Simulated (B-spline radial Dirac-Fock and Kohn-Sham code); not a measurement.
# Fm⁶⁹⁺: scattering cross sections and density moments

System: the Fm⁶⁹⁺ ion, configuration [Ar] 3d10 4s2 4p1.

Input file task.json (cfg lists n, l and occupation; rrms is the nuclear radius in fm):

```json
{"items": [{
  "Z": 100,
  "q": 69,
  "cfg": [[1, 0, 2], [2, 0, 2], [2, 1, 6], [3, 0, 2], [3, 1, 6], [3, 2, 10], [4, 0, 2], [4, 1, 1]],
  "A": 257,
  "rrms": 5.8852,
  "do": ["scatter"],
  "s": [0.0, 0.08, 0.1, 0.13, 0.15, 0.19, 0.23, 0.29, 0.35, 0.43, 0.53, 0.65, 0.8, 0.99, 1.21, 1.49, 1.83, 2.25, 2.76, 3.39, 4.17, 5.12, 6.29],
  "pz": [0, 0.1, 0.2, 0.3, 0.4, 0.5, 0.6, 0.8, 1.0, 1.2, 1.4, 1.6, 1.8, 2.0, 2.5, 3.0, 4.0, 5.0, 7.0, 10.0, 15.0, 20.0, 30.0, 40.0, 60.0, 100.0],
  "hv_scatter": [5000, 10000, 17479.3, 30000, 100000, 200000, 500000, 1000000]
}]}
```

Command: `python xray_run.py task.json out`

Method: Dirac-Fock densities. Computed with a B-spline atomic structure program.

```
Sum of ⟨r⟩                          : 3.421 bohr
Sum of ⟨r²⟩                         : 0.5731 bohr²
Sum of ⟨1/r⟩                        : 749.03 per bohr
Langevin diamagnetic susceptibility : -0.454 × 10⁻⁶ cm³/mol
Lamb shielding (α²/3)Σ⟨1/r⟩         : 13300 ppm
```

Coherent scattering is the Thomson cross section weighted by f₀², without anomalous dispersion; incoherent scattering is Klein-Nishina weighted by S. The Lamb formula is the non-relativistic shielding expression. Electron correlation is left out. A dash stands where the photon energy is too low for the impulse approximation behind that column.

| hν (keV) | coherent (b) | incoherent (b) | incoherent per electron (b) |
| --- | --- | --- | --- |
| 5 | 625.4 | – | – |
| 10 | 587.3 | – | – |
| 17.4793 | 503.7 | – | – |
| 30 | 360.0 | 3.990 | 0.129 |
| 100 | 80.25 | 8.952 | 0.289 |
| 200 | 26.47 | 9.758 | 0.315 |
| 500 | 5.296 | 8.192 | 0.264 |
| 1000 | 1.448 | 6.300 | 0.203 |

Incoherent scattering overtakes coherent scattering between 200 and 500 keV.
